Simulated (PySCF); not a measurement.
Br, SMILES `[Br]` (charge 0, multiplicity 2)

Method: B3LYP-D3(BJ)/def2-TZVP (PySCF).

```
Property                                                      Result
-----------------------------  -------------------------------------
highest occupied spin orbital                               -8.51 eV
dipole moment                                                 0.00 D
total energy                                           -2574.1410 Ha
cost                           about 5 core-seconds (a rough figure)
```

Bonded distances (Å): .
Charge 0, spin multiplicity 2.
